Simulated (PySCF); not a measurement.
C2H6Se, charge +2, triplet, geometry from GFN2-xTB of the parent state (a state made from the parent by changing its charge; the spin is typed, not shown lowest).

The PySCF input:
```python
from pyscf import gto, scf

mol = gto.Mole()
mol.atom = '''
    C     1.43646973   -0.33192309    0.77233591
    Se    0.01776368    0.16430934   -0.42584659
    C    -1.49741081   -0.23176581    0.68859745
    H     1.39335021   -1.40350688    0.97191605
    H     2.39274490   -0.08971693    0.31358720
    H     1.33371012    0.20249750    1.71688143
    H    -1.44849712   -1.26424698    1.03489391
    H    -2.41075515   -0.07687321    0.11817061
    H    -1.49887155    0.42746234    1.55773464
'''
mol.basis = 'sto-3g'
mol.charge = 2
mol.spin = 2
mol.verbose = 4
mol.build()

mf = scf.ROHF(mol)
mf.kernel()
```

What total energy does HF/STO-3G (PySCF) give?

-2451.0511 Eh

Estimate the number of basis functions that HF/STO-3G returns for this input.

34

What Mulliken (on the basis functions themselves) charges in atom order does HF/STO-3G give?

C1 -0.23, Se2 1.12, C3 -0.23, H4 0.22, H5 0.22, H6 0.22, H7 0.22, H8 0.22, H9 0.22

What is the computed nuclear repulsion energy (HF/STO-3G)?

188.1670 Eh

These values belong to the state on which the SCF converged, which isn't shown to be the lowest.
